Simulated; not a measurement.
A set of 12 reactions (redistribution), with CCSD(T)/CBS values in kJ/mol:

```
                                                                                    reaction      ΔE
                         `CO[SiH](F)O[SiH3]` + `OB[SiH3]` → `F[SiH]([SiH3])O[SiH3]` + `COBO`   -29.6
                                 `C[S][Au]` + `C=C([SiH3])Br` → `[Br][Au]` + `C=C([SiH3])SC`   -31.3
     `[Cl][Ga]([Cl])[Cl]` + `C[SiH]([GeH3])C#N` → `N#[C][Ga]([Cl])[Cl]` + `C[SiH](Cl)[GeH3]`    23.6
                     `COB(N)[SiH3]` + `F[SiH2][O][ZnH]` → `NB([SiH3])[O][ZnH]` + `CO[SiH2]F`    51.2
                               `B[CH2][GeH2][F]` + `NB(O)O` → `B[CH2][GeH2][NH2]` + `OB(O)F`     4.6
            `[NH2][Al]([F])[SH]` + `BN[SiH2][SiH3]` → `B[NH][Al]([F])[SH]` + `N[SiH2][SiH3]`    17.2
                  `O[CH]([SiH3])[SnH3]` + `C=C[SiH2]Br` → `C=C[SiH2][SnH3]` + `OC([SiH3])Br`    82.2
                         `B[CH2][SnH2][F]` + `C=C(N)B(C)O` → `C=[C](N)[SnH2][F]` + `BCB(C)O`    27.7
`FC([SiH3])[SeH]` + `C[O][Sn]([SH])([Cl])[Cl]` → `C[O][Sn]([Cl])([Cl])[SeH]` + `FC([SiH3])S`   -17.1
       `[NH2][Al]([F])[SH]` + `[F][Al]([F])[Br]` → `[NH2][Al]([F])[Br]` + `[F][Al]([F])[SH]`    -7.8
         `[BH2][SnH2][CH2]F` + `F[SiH2]C(F)[SiH3]` → `F[CH2][SnH2][F]` + `BC([SiH3])[SiH2]F`  -241.2
                   `FC([SiH3])[SeH]` + `O=C[SiH](O)Cl` → `O=C[SiH]([SiH3])Cl` + `OC(F)[SeH]`   140.6
```

Isolated molecules relaxed with PBE0-D4/def2-TZVP; ΔE leaves out vibrations. CBS: MP2 limit from def2 TZ/QZ plus the TZ coupled-cluster correction, frozen cores. This one scheme is used for every species. Functionals use def2-TZVPP. B3LYP here is the variant with VWN-RPA as its local correlation; programs differ in this. def2 core potentials past Kr. For Au, Br, Ga, Ge, Se, Sn outer-core shells are correlated without core-valence functions, which leaves a few kJ/mol of doubt a bond. Scalar relativity is left out up to krypton. Each species was taken in one conformer, which may not be the lowest. Close contacts that the SMILES don't draw, and that count in the energies: Zn···N 2.18 Å in `NB([SiH3])[O][ZnH]`; H···Al 2.02 Å in `B[NH][Al]([F])[SH]`.

**Question.** Give the mean, mean absolute and largest difference (level minus CCSD(T)/CBS, kJ/mol) for: PBE0-D4, ωB97X-V, ωB97M-V, B2PLYP, PBE, r2SCAN, B3LYP, HF/def2-TZVPP, MP2/def2-TZVPP, CCSD/def2-TZVPP, CCSD(T)/def2-TZVPP, HF/def2-QZVPP, MP2/def2-QZVPP, SCS-MP2/def2-QZVPP. (Estimate.)

**Answer.** Computed: 
| level | mean | mean absolute | largest |
| --- | --- | --- | --- |
| PBE0-D4 | -4.1 | 6.5 | -23.6 |
| ωB97X-V | -2.1 | 5.3 | -17.9 |
| ωB97M-V | -1.6 | 3.1 | -17.2 |
| B2PLYP | 0.9 | 3.5 | -6.5 |
| PBE | -3.7 | 9.0 | -31.9 |
| r2SCAN | -2.2 | 4.6 | -14.9 |
| B3LYP | 0.8 | 6.8 | 14.6 |
| HF/def2-TZVPP | 1.1 | 9.9 | -43.4 |
| MP2/def2-TZVPP | 1.4 | 3.8 | 12.8 |
| CCSD/def2-TZVPP | 0.5 | 2.9 | 10.5 |
| CCSD(T)/def2-TZVPP | -0.3 | 2.7 | 8.1 |
| HF/def2-QZVPP | 1.4 | 10.0 | -43.8 |
| MP2/def2-QZVPP | 1.6 | 4.3 | -13.8 |
| SCS-MP2/def2-QZVPP | 2.4 | 3.7 | 8.7 |

The largest T1 diagnostic in the set is 0.025, for `C[S][Au]` (customary mark 0.02).

CCSD(T)/CBS is a level of theory with its own doubt, and the functionals carry their triple-zeta basis error, so these figures describe this set and don't rank the functionals.

Wall times of runs on species here (2 to 14 atoms): PBE0-D4/def2-TZVPP single point (46 runs), 0.75 to 12 s each on 2 to 4 threads, plus one NVIDIA H100 GPU for 3 of the runs; B97M-V/def2-TZVPP single point (29 runs), 1.8 to 29 s each on 2 to 4 threads; wB97M-V/def2-TZVPP single point (46 runs), 2.9 to 36 s each on 2 to 4 threads, plus one NVIDIA H100 GPU for 3 of the runs; MP2/def2-QZVPP single point (41 runs), 5.5 to 69 s each on 2 to 4 threads, plus one NVIDIA H100 GPU for 3 of the runs; PBE0-D4/def2-TZVP relaxation (46 runs), 5.5 s to 2.2 min each on 2 to 4 threads, plus one NVIDIA H100 GPU for 3 of the runs; PBE0-D4/def2-TZVP vibrational analysis (28 runs), 13 s to 5.5 min each on 2 to 4 threads. They ran on various AMD EPYC, Arm Neoverse and Intel Xeon processors (where recorded). Some hosts and some GPUs were shared, so the times are rough. The program was a development build.
